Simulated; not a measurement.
Reactions of C₂H₆AlFS (`[CH3][AlH][S]CF`).

Gas-phase electronic energies from the program, PBE0-D4/def2-TZVP geometries. CCSD(T)/CBS is the MP2 limit (def2-TZVPP, def2-QZVPP) plus CCSD(T) − MP2 in def2-TZVPP, frozen cores. This one scheme is used for every species. For Br outer-core shells are correlated without core-valence functions, which leaves a few kJ/mol of doubt a bond. Scalar relativity is left out up to krypton. One conformer a species, not always the lowest. Close contacts that the SMILES don't draw, and that count in the energies: Al···F 2.00 Å in `FC[S][AlH2]`.

Problem. Order these by ΔE at CCSD(T)/CBS, lowest first. (An estimate is asked.)
A. `[CH3][AlH][S]CF` + `CBN` → `CB[NH][AlH][CH3]` + `FCS`
B. `[CH3][AlH][S]CF` + `O[Si](O)(F)F` → `CO[Si](O)(F)F` + `FC[S][AlH2]`
C. `[CH3][AlH][S]CF` + `CCF` → `[CH3][AlH][CH2]F` + `CSCF`
D. `[CH3][AlH][S]CF` + `NBO` → `[CH3][AlH][O]BN` + `FCS`
E. `[CH3][AlH][S]CF` + `CBr` → `[CH3][AlH][CH2]Br` + `FCS`
F. `[CH3][AlH][S]CF` + `[NH2][Zn][OH]` → `[NH2][Zn][O]CF` + `[CH3][AlH][SH]`

Solution. D (-27.7 kJ/mol), F (-18.3 kJ/mol), A (+36.1 kJ/mol), B (+93.1 kJ/mol), E (+117.7 kJ/mol), C (+159.5 kJ/mol).

Largest T1 diagnostic: 0.017, for `[NH2][Zn][OH]`.

Wall-clock times of runs on species here (5 to 14 atoms): PBE0-D4/def2-TZVPP single point (17 runs), 1.2 to 4.4 s each; CCSD(T)/def2-TZVPP single point (15 runs), 6 s to 3.2 min each. They ran on 2 to 4 threads of various AMD EPYC and Arm Neoverse processors (where recorded). Some hosts were shared with other jobs. The program was a development build.
